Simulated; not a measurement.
Hs2+, configuration [Rn] 5f14 6d5 7s1. Calculated with a radial shooting solver on a logarithmic mesh with Libxc functionals: Dirac Kohn-Sham, PBE, spin-unpolarised, spherical densities, finite nucleus; open shells fill j = l - 1/2 first; Fermi nuclear charge, rms radius 5.97 fm (estimated from 0.836 A^(1/3) + 0.57 fm).

Normalised radial functions P(r) = r R(r) (large component), r in bohr:

```
   r/bohr * 6p3/2, o 5f7/2, + 7s1/2 (the largest magnitude, 1.18, reaches the edge; | marks zero, & curves that meet)
 0.000463                             &+
0.0007364                             &+
 0.001171                             &+
 0.001863                             &+
 0.002962                             & +
 0.004711                             o&
 0.007493                             o+*
  0.01192                             &  *
  0.01895                           + o   *
  0.03014                           + o   *
  0.04794                             +*o
  0.07686                       *     |  + o
   0.1222                         *   +           o
   0.1944                         +   |       *      o
   0.3092                             |*o+
   0.4918        o       *            |  +
   0.7821  o                 +        |       *
    1.244               o             |+                      *
    1.978                         o   |           *   +
    3.146                             o *          +
    5.004                             &  +
    7.958                             &
```

6p3/2: eigenvalue -59.212 eV, 4 radial nodes at r = 0.0509, 0.142, 0.316, 0.686 bohr, <r> = 1.36 bohr, 90 % of the charge inside 1.95 bohr. 5f7/2: eigenvalue -58.797 eV, 1 radial node at r = 0.324 bohr, <r> = 0.814 bohr, 90 % of the charge inside 1.25 bohr. 7s1/2: eigenvalue -23.499 eV, 6 radial nodes at r = 0.0111, 0.0480, 0.125, 0.270, 0.552, 1.22 bohr, <r> = 2.51 bohr, 90 % of the charge inside 3.60 bohr.

The run behind this took 0.19 s (wall time) on one thread (processor not recorded).
